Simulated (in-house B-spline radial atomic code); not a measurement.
## RPA and G0W0 on wB97X: Og VIII (Og7+)

Configuration [Rn] 5f14 6d10 7s1, highest spin, mean-field start wB97X. Computed with a B-spline radial code for spherical atoms: all electrons, scalar-relativistic (spin-free one-electron X2C), finite nucleus, each spin shell either full or empty, empty states to l = 9 with an (l + 1/2)⁻⁴ tail; G0W0 by contour deformation at full frequency.

The configuration is carried over from the isoelectronic series.

Without the two-electron picture change, the correlation of inner shells comes somewhat too large for so heavy an element.

Command:
```bash
python run_gw.py task.json out
```
Settings (radii: box in bohr, nucleus in fm):
```
Z                        118
electrons                111
configuration            [Rn] 5f14 6d10 7s1
hamiltonian              x2c
method                   wb97x
lmax                     9
rms_radius               6.13519
spin_polarised           True
box_radius               8.41
intervals                65
```

Run time, properties included: 26 s on 1 thread of Arm Neoverse N1 (shared host).

Energies (hartree):

```json
{"term": "mean-field total", "value": "-54320.17283"}
{"term": "Hartree-Fock functional on these orbitals", "value": "-54296.71883"}
{"term": "direct second order", "value": "-12.361"}
{"term": "second-order exchange", "value": "2.9715"}
{"term": "SOSEX correction", "value": "2.8463"}
```

Question: What is the RPA correlation energy, and what remains with SOSEX?

Answer: RPA gives -11.093 hartree (-2.72 eV per electron); RPA + SOSEX gives -8.2466, and the second-order doubles -9.39 hartree (no singles). SOSEX takes back 26 % of the RPA value.

Quasi-particle levels (eV):

| level | occupied | mean field | Σx - vxc | Σc | QP weight | G0W0 |
| --- | --- | --- | --- | --- | --- | --- |
| 7s up | yes | -104.88 | -1.19 | ? | ? | ? |
| 6d down | yes | -117.83 | -3.17 | -1.00 | 0.967 | -122.01 |
| 6d up | yes | -118.38 | -3.68 | -0.65 | 0.947 | -122.71 |
| 7s down | no | -95.28 | 4.07 | -2.83 | 0.975 | -94.04 |

G0W0 = mean field + (Σx - vxc) + Σc, with Σc (partial-wave tail included) taken at the quasi-particle energy. Only the outer levels were computed. Levels of low weight are left out.

Question: Where does G0W0 put 7s up?

Answer: At -108.03 eV, with Σc = -1.95 eV and a quasi-particle weight of 0.975.
